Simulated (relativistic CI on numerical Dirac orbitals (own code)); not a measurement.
Line list: Forbidden lines, Bh V

These numbers are calculated, not measured: Dirac-Coulomb-Breit CI, separate exchange-only KLI orbitals for each configuration, a model potential for QED, valence Slater integrals scaled by 0.85, P86 correlation energy added to each configuration (own radial code, finite nucleus).

CI space (outside the closed core [Xe] 4f14 5d10 5f14 6s2): 6p6 6d3, 6p6 6d2 7s, 6p6 6d2 7p, 6p6 6d2 6f, 6p6 6d 7s 7p, 6p6 6d2 6g, 6p6 6d2 7d, 6p6 6d2 8s, 6p6 6d2 8p, 6p5 6d4, 6p6 6d 6f 7s, 6p6 6d2 9s, 6p6 6d2 8d, 6p6 6d2 7f, 6p6 6d2 5g, 6p6 6d2 9p, 6p6 6d 7p 8s, 6p5 6d3 6f, 6p6 6d 5g 6f, 6p6 6d 6f 6g, 6p5 6d3 7s, 6p5 6d3 6g, 6p6 6d 5g 7p, 6p6 6d 7s2, 6p6 7s2 7p, 6p6 6f 7s2, 6p6 6g 7s2, 6p6 7s2 7d, 6p6 7s2 8s, 6p6 6d 6f2, 6p6 6f2 7s, 6p6 6f2 7p, 6p6 6f3, 6p6 6f2 6g, 6p6 6f2 7d, 6p6 6f2 8s, 6p6 6d 7s 8s, 6p6 7s 7p 8s, 6p6 6f 7s 8s, 6p6 6g 7s 8s, 6p6 7s 7d 8s, 6p6 7s 8s2, 6p6 6d 7p2, 6p6 7s 7p2, 6p6 7p3, 6p6 6f 7p2, 6p6 6g 7p2, 6p6 7p2 7d, 6p6 7p2 8s, 6p6 6d 5g2, 6p6 5g2 7s, 6p6 5g2 7p, 6p6 5g2 6f, 6p6 5g2 6g, 6p6 5g2 7d, 6p6 5g2 8s, 6p6 6d 6g2, 6p6 6g2 7s, 6p6 6g2 7p, 6p6 6f 6g2, 6p6 6g3, 6p6 6g2 7d, 6p6 6g2 8s, 6p6 6d 5g 7s, 6p6 5g 7s2, 6p6 5g 7s 7p, 6p6 5g 6f 7s, 6p6 5g 6g 7s, 6p6 5g 7s 7d, 6p6 5g 7s 8s, 6p6 6d 6f 7p, 6p6 6f 7s 7p, 6p6 6f 6g 7p, 6p6 6f 7p 7d, 6p6 6f 7p 8s, 6p6 6d 5g 8s, 6p6 5g 7p 8s, 6p6 5g 6f 8s, 6p6 5g 6g 8s, 6p6 5g 7d 8s, 6p6 5g 8s2, 6p6 6d 6g 7s, 6p6 6g 7s 7p, 6p6 6f 6g 7s, 6p6 6g 7s 7d, 6p6 6d 6g 8s, 6p6 6g 7p 8s, 6p6 6f 6g 8s, 6p6 6g 7d 8s, 6p6 6g 8s2. Double excitations out of closed p, d and f shells are left out; levels of such configurations are missing from the list, as are those of other unlisted configurations, and high levels can miss mixing partners. These lack a partner that the ground configuration has and come out too high: 6p6 6d2 8p, 6p6 6d2 9s, 6p6 6d2 8d, 6p6 6d2 7f, 6p6 6d2 5g.

```tsv
λ vac (Å)	Lower	Upper	Type	A (s⁻¹)	E lower (cm⁻¹)	E upper (cm⁻¹)
2403.0	6p6 6d3 4F_3/2 [1]	6p6 6d2 7s 4P_1/2 [18]	E2	3.05e+01	0.0	41615.2
3048.4	6p6 6d3 4F_7/2 [4]	6p6 6d2 7s 4P_5/2 [22]	M1	1.35e+01	15630.4	48434.9
3141.1	6p6 6d3 4F_5/2 [2]	6p6 6d3 2P_3/2 [20]	M1	1.34e+01	10274.6	42110.6
3232.9	6p6 6d3 2G_9/2 [6]	6p6 6d2 7s 4P_5/2 [22]	E2	1.05e+01	17503.1	48434.9
3713.4	6p6 6d3 4F_5/2 [2]	6p6 6d3 2D_5/2 [15]	M1	5.92e+00	10274.6	37203.8
4121.9	6p6 6d3 2G_9/2 [6]	6p6 6d2 7s 4F_7/2 [19]	M1	6.37e+00	17503.1	41763.8
4237.2	6p6 6d3 2P_3/2 [3]	6p6 6d3 2F_5/2 [16]	M1	1.15e+01	14516.6	38116.8
4369.7	6p6 6d2 7s 4F_3/2 [7]	6p6 6d2 7s 4P_5/2 [22]	M1	1.32e+01	25550.0	48434.9
4407.8	6p6 6d3 2P_3/2 [3]	6p6 6d3 2D_5/2 [15]	M1	1.65e+01	14516.6	37203.8
4513.9	6p6 6d2 7s 4F_5/2 [8]	6p6 6d2 7s 4P_5/2 [22]	M1	1.43e+01	26281.0	48434.9
4599.4	6p6 6d3 4F_5/2 [2]	6p6 6d3 4P_3/2 [13]	M1	3.11e+01	10274.6	32016.6
4635.3	6p6 6d3 4F_7/2 [4]	6p6 6d3 2D_5/2 [15]	M1	1.39e+01	15630.4	37203.8
5336.9	6p6 6d3 2G_9/2 [6]	6p6 6d3 2H_11/2 [14]	M1	2.23e+01	17503.1	36240.6
5714.3	6p6 6d3 2P_3/2 [3]	6p6 6d3 4P_3/2 [13]	M1	5.80e+01	14516.6	32016.6
5961.4	6p6 6d3 4F_5/2 [2]	6p6 6d3 2G_7/2 [9]	M1	6.64e+01	10274.6	27049.3
6096.8	6p6 6d3 2G_7/2 [9]	6p6 6d3 2G_9/2 [21]	M1	4.61e+01	27049.3	43451.3
6317.3	6p6 6d2 7s 4F_5/2 [8]	6p6 6d3 2P_3/2 [20]	M1	1.34e+01	26281.0	42110.6
6458.8	6p6 6d2 7s 4F_5/2 [8]	6p6 6d2 7s 4F_7/2 [19]	M1	9.88e+00	26281.0	41763.8
6490.8	6p6 6d3 2P_3/2 [3]	6p6 6d3 4P_5/2 [11]	M1	7.87e+00	14516.6	29923.1
6888.7	6p6 6d3 4F_3/2 [1]	6p6 6d3 2P_3/2 [3]	M1	3.03e+01	0.0	14516.6
7104.1	6p6 6d3 4F_9/2 [10]	6p6 6d3 2G_9/2 [21]	M1	3.06e+01	29374.9	43451.3
7275.7	6p6 6d3 4F_7/2 [4]	6p6 6d3 4F_9/2 [10]	M1	2.15e+01	15630.4	29374.9
7387.6	6p6 6d3 2P_1/2 [5]	6p6 6d3 4P_1/2 [12]	M1	4.72e+01	16899.9	30436.1
7957.4	6p6 6d2 7s 4F_3/2 [7]	6p6 6d3 2F_5/2 [16]	M1	1.25e+01	25550.0	38116.8
8079.1	6p6 6d2 7s 4F_5/2 [8]	6p6 6d3 2F_7/2 [17]	M1	1.75e+01	26281.0	38658.7
8423.3	6p6 6d3 2G_9/2 [6]	6p6 6d3 4F_9/2 [10]	M1	2.80e+01	17503.1	29374.9
8445.5	6p6 6d3 4P_5/2 [11]	6p6 6d2 7s 4F_7/2 [19]	M1	1.13e+01	29923.1	41763.8
8500.2	6p6 6d3 2P_3/2 [3]	6p6 6d2 7s 4F_5/2 [8]	M1	7.74e+00	14516.6	26281.0
8757.4	6p6 6d3 4F_7/2 [4]	6p6 6d3 2G_7/2 [9]	M1	1.54e+01	15630.4	27049.3
9732.7	6p6 6d3 4F_3/2 [1]	6p6 6d3 4F_5/2 [2]	M1	3.29e+01	0.0	10274.6
```

Terms are leading LS components. Brackets give the number of a level in order of energy, since labels repeat. The list gives strong lines, with weight on those to low levels, among the lowest 400 of 7815 levels, so that lines to higher ones, which can be the strongest, are missing. Levels whose partners in the same complex of configurations lie outside the list can be far off, and so can their lines. Rates are taken at the computed energies, electric ones in the length gauge.

At this charge configurations can still be misplaced by up to about 7 % of their energy. Levels and lines within the n = 5 or 6 shells can be off by up to 10 % or somewhat more, and those that change n by about 2 %, since core polarisation is missing.

LS names give the leading component of a level, which can be under half, so a name can repeat, a term be missing and a line seem to break the LS rules.

Cost: the calculation behind this needed 29 s of wall time on one thread of Intel Xeon Platinum 8488C (Sapphire Rapids). The host was shared with other jobs, which can slow a run.
